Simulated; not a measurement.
Reactions of `COB[SiH3]`.

Computed with an electronic-structure code on PBE0-D4/def2-TZVP structures; ΔE is electronic, products minus reactants. CCSD(T)/CBS adds triple-zeta CCSD(T) − MP2 to the extrapolated MP2 energy (def2 sets, frozen cores). This one scheme is used for every species. Functionals use def2-TZVPP. def2 core potentials past Kr. For Sn outer-core shells are correlated without core-valence functions, which leaves a few kJ/mol of doubt a bond. Each species was taken in one conformer, which may not be the lowest.

```json
{"reaction": "`COB[SiH3]` + `OCF` → `FCOB[SiH3]` + CH₃OH", "HF/CBS(def2) (kJ/mol)": "21", "ωB97M-V (kJ/mol)": "21", "ωB97X-V (kJ/mol)": "21", "r2SCAN-D4 (kJ/mol)": "22", "CCSD(T)/CBS(def2) (kJ/mol)": "21"}
{"reaction": "`COB[SiH3]` + `[SiH3]CO[SiH2]Cl` → `[SiH3]BOC[SiH3]` + `CO[SiH2]Cl`", "HF/CBS(def2) (kJ/mol)": "13", "ωB97M-V (kJ/mol)": "5", "ωB97X-V (kJ/mol)": "6", "r2SCAN-D4 (kJ/mol)": "4", "CCSD(T)/CBS(def2) (kJ/mol)": "5"}
{"reaction": "`COB[SiH3]` + `[CH3][Al]([OH])[OH]` → `CB[SiH3]` + `C[O][Al]([OH])[OH]`", "HF/CBS(def2) (kJ/mol)": "3", "ωB97M-V (kJ/mol)": "21", "ωB97X-V (kJ/mol)": "18", "r2SCAN-D4 (kJ/mol)": "18", "CCSD(T)/CBS(def2) (kJ/mol)": "18"}
{"reaction": "`COB[SiH3]` + `OCO` → `OCOB[SiH3]` + CH₃OH", "HF/CBS(def2) (kJ/mol)": "19", "ωB97M-V (kJ/mol)": "14", "ωB97X-V (kJ/mol)": "14", "r2SCAN-D4 (kJ/mol)": "15", "CCSD(T)/CBS(def2) (kJ/mol)": "14"}
{"reaction": "`COB[SiH3]` + `CC(C)CS` → `COBCS` + `CC(C)[SiH3]`", "HF/CBS(def2) (kJ/mol)": "-51", "ωB97M-V (kJ/mol)": "-53", "ωB97X-V (kJ/mol)": "-45", "r2SCAN-D4 (kJ/mol)": "-51", "CCSD(T)/CBS(def2) (kJ/mol)": "-47"}
{"reaction": "`COB[SiH3]` + `OB(O[SiH3])O[SiH3]` → `[SiH3]OB(O[SiH3])O[SiH3]` + `BOC`", "HF/CBS(def2) (kJ/mol)": "-149", "ωB97M-V (kJ/mol)": "-123", "ωB97X-V (kJ/mol)": "-120", "r2SCAN-D4 (kJ/mol)": "-116", "CCSD(T)/CBS(def2) (kJ/mol)": "-123"}
{"reaction": "`COB[SiH3]` + CH₃SH → `COBCS` + SiH₄", "HF/CBS(def2) (kJ/mol)": "-33", "ωB97M-V (kJ/mol)": "-36", "ωB97X-V (kJ/mol)": "-30", "r2SCAN-D4 (kJ/mol)": "-33", "CCSD(T)/CBS(def2) (kJ/mol)": "-32"}
{"reaction": "`COB[SiH3]` + `CCSS` → `CCSS[SiH3]` + `BOC`", "HF/CBS(def2) (kJ/mol)": "-79", "ωB97M-V (kJ/mol)": "-80", "ωB97X-V (kJ/mol)": "-75", "r2SCAN-D4 (kJ/mol)": "-76", "CCSD(T)/CBS(def2) (kJ/mol)": "-80"}
{"reaction": "`COB[SiH3]` + `[NH2][Sn][OH]` → `[NH2][Sn][O][SiH3]` + `BOC`", "HF/CBS(def2) (kJ/mol)": "-157", "ωB97M-V (kJ/mol)": "-131", "ωB97X-V (kJ/mol)": "-127", "r2SCAN-D4 (kJ/mol)": "-124", "CCSD(T)/CBS(def2) (kJ/mol)": "-131"}
```

Largest T1 diagnostic: 0.017, for `[NH2][Sn][OH]`.

Wall-clock times of runs on species here (5 to 16 atoms): PBE0-D4/def2-TZVPP single point (24 runs), 0.35 to 17 s each on 2 to 4 threads, plus one NVIDIA H100 GPU for 3 of the runs; B97M-V/def2-TZVPP single point (18 runs), 0.9 to 25 s each on 2 to 4 threads, plus one NVIDIA H100 GPU for one of the runs; PBE0-D4/def2-TZVP relaxation (24 runs), 2 s to 3.7 min each on 2 to 4 threads, plus one NVIDIA H100 GPU for 3 of the runs; PBE0-D4/def2-TZVP vibrational analysis (18 runs), 7.5 s to 9.5 min each on 2 to 4 threads, plus one NVIDIA H100 GPU for one of the runs. They ran on various AMD EPYC, Arm Neoverse and Intel Xeon processors (where recorded). Some hosts and some GPUs were shared, so the times are rough. The program was a development build.
